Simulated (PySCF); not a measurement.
Isomers of CH3B3. All species are isolated molecules in the gas phase. One relaxed conformer stands for each flexible species; it need not be the lowest. Strings in code marks are SMILES.

Computed with ωB97X-D3(BJ)/def2-TZVP // PBE0-D3(BJ)/def2-TZVP run with PySCF. All candidates: neutral, multiplicity 1. Excitations are Tamm–Dancoff values on a coarser integration grid. The basis has no diffuse functions, so Rydberg states are missing or too high.

```json
{
 "HOMO–LUMO gap": "6.78 eV",
 "HOMO": "-8.95 eV",
 "T1 excitation (TDA)": "0.22 eV"
}
```

**Question.** Say which member has these values.
A) `B1B2CB12`
B) `BC1=BB1`
C) `BB1B=C1`
D) `CB1B=B1`

**Answer.** A, `B1B2CB12`. The others give `BB1B=C1`: 9.25 eV, -10.47 eV, 2.33 eV; `CB1B=B1`: 7.62 eV, -9.40 eV, 0.74 eV; `BC1=BB1`: 9.84 eV, -10.35 eV, 2.63 eV
